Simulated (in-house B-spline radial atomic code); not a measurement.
Ionisation energies along the 36-electron series, configuration [Ar] 3d10 4s2 4p6, as differences of self-consistent energies. NIST's values go from ground level to ground level; the uncertainty of those that are theory runs from under 0.1 % in few-electron ions to several per cent in heavy many-electron ones. Computed with a radial B-spline atomic code at the basis-set limit: non-relativistic Hartree-Fock, average of the configuration, point nuclei.

This level leaves out relativity, spin-orbit splitting included, which matters for heavy ions.

```
  ion  configuration after  ionisation energy (eV)  IE/(q+1)² (eV)  -ε less Coulomb ΔSCF (eV)  tabulated value (eV)    tabulated kind  computed minus tabulated (eV)
Es63+    [Ar] 3d10 4s2 4p5                  4350.3          1.0621                    0.64342                  4456  tabulated theory                           -106
Fm64+    [Ar] 3d10 4s2 4p5                       ?               ?                          ?                     ?  tabulated theory                              ?
Md65+    [Ar] 3d10 4s2 4p5                       ?               ?                          ?                     ?  tabulated theory                              ?
No66+    [Ar] 3d10 4s2 4p5                  4726.6          1.0529                    0.64455                  4850  tabulated theory                           -123
Lr67+    [Ar] 3d10 4s2 4p5                  4855.5          1.0501                    0.64492                  4990  tabulated theory                           -135
Rf68+    [Ar] 3d10 4s2 4p5                  4986.0          1.0473                    0.64528                  5130  tabulated theory                           -144
Db69+    [Ar] 3d10 4s2 4p5                  5118.3          1.0445                    0.64564                  5260  tabulated theory                           -142
Sg70+    [Ar] 3d10 4s2 4p5                       ?               ?                          ?                     ?  tabulated theory                              ?
Bh71+    [Ar] 3d10 4s2 4p5                  5387.9          1.0393                    0.64635                  5550  tabulated theory                           -162
Hs72+    [Ar] 3d10 4s2 4p5                  5525.3          1.0368                     0.6467                  5700  tabulated theory                           -175
```

Question: Fill in the row of Fm64+.

Answer: ionisation energy (eV): 4474.0; IE/(q+1)² (eV): 1.0589; -ε less Coulomb ΔSCF (eV): 0.6438; tabulated value (eV): 4586; computed minus tabulated (eV): -112.

Question: Fill in the row of Md65+.

Answer: ionisation energy (eV): 4599.5; IE/(q+1)² (eV): 1.0559; -ε less Coulomb ΔSCF (eV): 0.64418; tabulated value (eV): 4720; computed minus tabulated (eV): -121.

Question: Fill in the row of Sg70+.

Answer: ionisation energy (eV): 5252.2; IE/(q+1)² (eV): 1.0419; -ε less Coulomb ΔSCF (eV): 0.646; tabulated value (eV): 5410; computed minus tabulated (eV): -158.

Time and hardware: 20 timed runs behind this took 0.03 to 0.19 s of wall time each (median 0.06 s), on one thread (processor not recorded).
